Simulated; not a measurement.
Values are calculated unless marked as measured or tabulated.
Ionisation of Np, [Rn] 5f4 6d1 7s2, to Np+, [Rn] 5f4 6d1 7s1, under several functionals. Non-relativistic Kohn-Sham, spin-polarised, spherical densities, point nucleus; open shells are filled with parallel spins first (spin-orbit coupling, left out, can overturn this in heavy ions); a radial shooting solver on a logarithmic mesh with Libxc functionals. The NIST Atomic Spectra Database gives 6.266 eV (measured). Rank these functionals by the error of their Delta-SCF ionisation energy: LDA (Slater exchange, VWN5 correlation); SOGGA; OLYP; HCTH/407; TPSS; revPBE.

Answer. From best to worst: HCTH/407 5.770 eV (-0.495); LDA (Slater exchange, VWN5 correlation) 5.424 eV (-0.842); revPBE 5.121 eV (-1.145); TPSS 5.067 eV (-1.198); SOGGA 5.061 eV (-1.205); OLYP 5.045 eV (-1.221). Relativity is left out here, which matters for elements this heavy. Open shells are spherical and high-spin; term and fine-structure splittings are not resolved.

Timing: 12 timed runs behind this took 0.28 to 0.41 s of wall time each (median 0.3 s), on one thread of Intel Xeon Platinum 8488C. The hosts were shared, so the times are rough.
